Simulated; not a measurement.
Values are calculated unless marked as measured or tabulated.
Minus the highest occupied eigenvalue as an estimate of the ionisation energy, Bi60+ to Bi79+. The LB94 potential has the -1/r tail that LDA and GGA lack but no energy functional. Code: a radial shooting solver on a logarithmic mesh with Libxc functionals. Model: non-relativistic Kohn-Sham, LB94 model potential, spin-polarised, spherical densities, point nucleus; open shells are filled with parallel spins first (spin-orbit coupling, left out, can overturn this in heavy ions); relativity is left out, which matters for an element this heavy.

\begin{tabular}{lrrrrrr}
species & configuration & HOMO & -e(HOMO) (eV) & <r> (bohr) & IE, NIST (eV) & kind \\ \hline
Bi60+ & [Ar] 3d5 & 3d up & 6370.5 & 0.150 & 6358 & theory \\
Bi61+ & [Ar] 3d4 & 3d up & 6524.3 & 0.149 & 6648 & theory \\
Bi62+ & [Ar] 3d3 & 3d up & 6679.2 & 0.148 & 6804 & theory \\
Bi63+ & [Ar] 3d2 & 3d up & 6835.0 & 0.147 & 6977 & theory \\
Bi64+ & [Ar] 3d1 & 3d up & 6991.6 & 0.146 & 7137 & theory \\
Bi65+ & [Ar] & 3p & 7420.9 & 0.169 & 7580 & theory \\
Bi66+ & [Ne] 3s2 3p5 & 3p down & 7556.5 & 0.168 & 7720 & theory \\
Bi67+ & [Ne] 3s2 3p4 & 3p down & 7692.3 & 0.168 & 7870 & theory \\
Bi68+ & [Ne] 3s2 3p3 & 3p up & 7850.9 & 0.167 & 8010 & theory \\
Bi69+ & [Ne] 3s2 3p2 & 3p up & 7989.1 & 0.166 & 8780 & theory \\
Bi70+ & [Ne] 3s2 3p1 & 3p up & 8127.3 & 0.166 & 8950 & theory \\
Bi71+ & [Ne] 3s2 & 3s & 8410.1 & 0.175 & 9270 & theory \\
Bi72+ & [Ne] 3s1 & 3s up & 8548.1 & 0.175 & 9430 & theory \\
Bi73+ & [Ne] & 2p & 19785.8 & 0.0636 & 20130 & theory \\
Bi74+ & [He] 2s2 2p5 & 2p down & 20144 & 0.0633 & 20500 & theory \\
Bi75+ & [He] 2s2 2p4 & 2p down & 20498 & 0.0629 & 20920 & theory \\
Bi76+ & [He] 2s2 2p3 & 2p up & 20945 & 0.0626 & 21300 & theory \\
Bi77+ & [He] 2s2 2p2 & 2p up & 21312 & 0.0623 & 24150 & theory \\
Bi78+ & [He] 2s2 2p1 & 2p up & 21675 & 0.0619 & 24640 & theory \\
Bi79+ & [He] 2s2 & 2s & 22190 & 0.0736 & 25260 & theory \\
\end{tabular}

Reference values: NIST Atomic Spectra Database (exp. = measured, semi-emp. = semi-empirical, theory = theoretical value adopted there). Relativity is left out here, which matters for elements this heavy. Open shells are spherical and high-spin; term and fine-structure splittings are not resolved. For the highly charged ions the gap to NIST does not measure LB94 alone. Relativity, which these runs lack, binds the s electron of Bi79+ more strongly by about 3000 eV (Dirac minus Schroedinger energy of a one-electron ion with the same level; inner penetration adds to it), while NIST minus -e(HOMO) is 3069.9 eV. Steps in the NIST column where removal passes from j = l + 1/2 to j = l - 1/2 have no counterpart in these runs.

Timing: 20 timed runs behind this took 0.03 to 0.09 s of wall time each (median 0.06 s), on one thread (processor not recorded).
